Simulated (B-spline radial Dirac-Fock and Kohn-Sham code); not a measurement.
**Cm⁺: scattering cross sections and density moments**

System: curium as Cm⁺, configuration [Rn] 5f6 6d1 7s2 (not the ground configuration).

Input file task.json (cfg lists n, l and occupation; rrms is the nuclear radius in fm):

```json
{"items": [{
  "Z": 96,
  "q": 1,
  "cfg": [[1, 0, 2], [2, 0, 2], [2, 1, 6], [3, 0, 2], [3, 1, 6], [3, 2, 10], [4, 0, 2], [4, 1, 6], [4, 2, 10], [4, 3, 14], [5, 0, 2], [5, 1, 6], [5, 2, 10], [5, 3, 6], [6, 0, 2], [6, 1, 6], [6, 2, 1], [7, 0, 2]],
  "A": 247,
  "rrms": 5.8153,
  "do": ["scatter"],
  "s": [0.0, 0.05, 0.1, 0.15, 0.2, 0.25, 0.3, 0.35, 0.4, 0.45, 0.5, 0.6, 0.7, 0.8, 0.9, 1.0, 1.1, 1.2, 1.4, 1.6, 1.8, 2.0, 2.5, 3.0, 3.5, 4.0, 5.0, 6.0],
  "pz": [0, 0.1, 0.2, 0.3, 0.4, 0.5, 0.6, 0.8, 1.0, 1.2, 1.4, 1.6, 1.8, 2.0, 2.5, 3.0, 4.0, 5.0, 7.0, 10.0, 15.0, 20.0, 30.0, 40.0, 60.0, 100.0],
  "hv_scatter": [1000, 5000, 8047.8, 17479.3, 20000, 50000, 200000, 500000]
}]}
```

Command: `python xray_run.py task.json out`

The computed values come from a radial finite-basis atomic code: Dirac-Fock densities.

```
Sum of ⟨r⟩                          : 55.80 bohr
Sum of ⟨r²⟩                         : 82.89 bohr²
Sum of ⟨1/r⟩                        : 850.17 per bohr
Langevin diamagnetic susceptibility : -65.6 × 10⁻⁶ cm³/mol
Lamb shielding (α²/3)Σ⟨1/r⟩         : 15090 ppm
```

Coherent scattering is the Thomson cross section weighted by f₀², without anomalous dispersion; incoherent scattering is Klein-Nishina weighted by S. The Lamb formula is the non-relativistic shielding expression. Electron correlation is left out.

| hν (keV) | coherent (b) | incoherent (b) | incoherent per electron (b) |
| --- | --- | --- | --- |
| 1 | 5777 | 1.412 | 0.0149 |
| 5 | 3827 | 9.881 | 0.104 |
| 8.0478 | 2825 | 14.71 | 0.155 |
| 17.4793 | 1377 | 24.66 | 0.260 |
| 20 | 1177 | 26.43 | 0.278 |
| 50 | 338.6 | 36.42 | 0.383 |
| 200 | 33.67 | 35.25 | 0.371 |
| 500 | 6.301 | 26.63 | 0.280 |

Incoherent scattering overtakes coherent scattering between 50 and 200 keV.
